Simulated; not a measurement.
Ionisation ladder of americium, from Am to Am21+. Each ion is in the ground configuration listed by NIST, and IE = E(next ion) - E(this ion). All-electron calculation, Dirac Kohn-Sham, exchange-only PBE, spin-unpolarised, spherical densities, finite nucleus; open shells fill j = l - 1/2 first; Fermi nuclear charge, rms radius 5.9048 fm. Program: a radial shooting solver on a logarithmic mesh with Libxc functionals.

species,configuration,E (hartree),"IE, Delta-SCF (eV)",-e(HOMO) (eV),HOMO,"IE, NIST (eV)",kind,error (eV)
Am,[Rn] 5f7 7s2,-30490.2232,5.817,0.695,5f7/2,5.974,exp.,-0.157
Am+,[Rn] 5f7 7s1,-30490.0094,11.427,6.806,5f7/2,11.7,semi-emp.,-0.273
Am2+,[Rn] 5f7,-30489.5895,20.356,13.949,5f7/2,21.7,semi-emp.,-1.344
Am3+,[Rn] 5f6,-30488.8414,35.752,28.349,5f5/2,36.8,semi-emp.,-1.048
Am4+,[Rn] 5f5,-30487.5275,51.489,43.399,5f5/2,50,theory,+1.489
Am5+,[Rn] 5f4,-30485.6354,68.458,59.783,5f5/2,68,theory,+0.558
Am6+,[Rn] 5f3,-30483.1196,93.078,77.311,5f5/2,95,theory,-1.922
Am7+,[Hg] 5f3 6p5,-30479.6990,107.08,92.643,5f5/2,110,theory,-2.9
Am8+,[Hg] 5f3 6p4,-30475.7641,121.42,108.46,5f5/2,125,theory,-3.6
Am9+,[Hg] 5f3 6p3,-30471.3019,136.10,124.74,5f5/2,141,theory,-4.9
Am10+,[Hg] 5f3 6p2,-30466.3005,151.87,141.45,5f5/2,163,theory,-11.1
Am11+,[Hg] 5f2 6p2,-30460.7195,173.22,162.41,5f5/2,184,theory,-10.8
Am12+,[Hg] 5f1 6p2,-30454.3538,195.33,184.15,5f5/2,206,theory,-10.7
Am13+,[Hg] 6p2,-30447.1754,225.42,216.56,6p1/2,225,theory,+0.4
Am14+,[Hg] 6p1,-30438.8912,243.35,234.34,6p1/2,242,theory,+1.3
Am15+,[Hg],-30429.9484,288.17,278.55,6s1/2,284,theory,+4.2
Am16+,[Xe] 4f14 5d10 6s1,-30419.3584,307.58,297.83,6s1/2,305,theory,+2.6
Am17+,[Xe] 4f14 5d10,-30408.0551,423.03,408.86,5d5/2,424,theory,-1.0
Am18+,[Xe] 4f14 5d9,-30392.5091,451.66,437.27,5d5/2,451,theory,+0.7
Am19+,[Xe] 4f14 5d8,-30375.9109,480.72,466.12,5d5/2,481,theory,-0.3
Am20+,[Xe] 4f14 5d7,-30358.2449,510.19,495.38,5d5/2,511,theory,-0.8
Am21+,[Xe] 4f14 5d6,-30339.4959,540.06,525.06,5d5/2,541,theory,-0.9

Reference values: NIST Atomic Spectra Database (exp. = measured, semi-emp. = semi-empirical, theory = theoretical value adopted there). Errors are taken from the NIST values before rounding. The ionisation energy per charge of the ion left behind rises most, in proportion, at Am3+ ([Rn] 5f6), from 6.785 to 8.938 eV. Against the entries that are not theoretical the mean signed error is -3.5 % and the largest -6.2 %. Spin polarisation and multiplet splitting are left out, so open shells lie too high by an amount that depends on their filling.

Beside tabulated values, note that spin-unpolarised runs miss the spin-polarisation part of the exchange energy of open shells.

Cost: 23 timed runs behind this needed 0.15 to 3.7 s of wall time each (median 0.19 s), on one thread (processor not recorded).
